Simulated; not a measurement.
The argon ion Ar4+, configuration [Ne] 3s2 3p2 (the NIST ground configuration).

All-electron calculation, non-relativistic Kohn-Sham, exchange-only LDA, spin-polarised, spherical densities, point nucleus; open shells are filled with parallel spins first. Program: a radial shooting solver on a logarithmic mesh with Libxc functionals.

Energy parts (eV):
part                  energy
total             -14135.529
kinetic            14135.529
electron-nucleus  -32823.071
Hartree             5262.952
exchange            -710.938

Orbitals (lengths in bohr, moments of r in powers of bohr; <r^-3> diverges for s and p1/2):
[
 {"orbital": "1s up", "occ.": "1", "eigenvalue (eV)": "-3164.748", "<r^4>": "0.0002585", "<r^-3>": "-"},
 {"orbital": "1s down", "occ.": "1", "eigenvalue (eV)": "-3164.104", "<r^4>": "0.0002583", "<r^-3>": "-"},
 {"orbital": "2s up", "occ.": "1", "eigenvalue (eV)": "-359.4936", "<r^4>": "0.07600", "<r^-3>": "-"},
 {"orbital": "2s down", "occ.": "1", "eigenvalue (eV)": "-358.7386", "<r^4>": "0.07519", "<r^-3>": "-"},
 {"orbital": "2p up", "occ.": "3", "eigenvalue (eV)": "-295.9456", "<r^4>": "0.06544", "<r^-3>": "125.4"},
 {"orbital": "2p down", "occ.": "3", "eigenvalue (eV)": "-295.0357", "<r^4>": "0.06459", "<r^-3>": "125.5"},
 {"orbital": "3s up", "occ.": "1", "eigenvalue (eV)": "-81.2311", "<r^4>": "5.051", "<r^-3>": "-"},
 {"orbital": "3s down", "occ.": "1", "eigenvalue (eV)": "-77.1116", "<r^4>": "5.238", "<r^-3>": "-"},
 {"orbital": "3p up", "occ.": "2", "eigenvalue (eV)": "-65.5931", "<r^4>": "6.793", "<r^-3>": "15.72"},
 {"orbital": "3p down", "occ.": "0", "eigenvalue (eV)": "-61.5955", "<r^4>": "7.226", "<r^-3>": "15.51"}
]

The highest occupied level is 3p up at -65.593 eV. The spin density at the nucleus is -0.3747 e/bohr^3 (1s -0.3780, 2s -0.1189, 3s 0.1222), a Fermi contact field of -19.6 T. The electron density at the nucleus is 3830 e/bohr^3. Spin moment in Bohr magnetons: 2. For comparison, the ionisation energy in NIST's Atomic Spectra Database is 74.8 eV (semi-empirical). In exact Kohn-Sham theory the highest level is minus the ionisation energy, but local and semilocal functionals leave it too shallow, through self-interaction and a potential that decays too fast; potentials with the right tail come closer.

Cost: the calculation behind this took 0.07 s of wall time on one thread (processor not recorded).
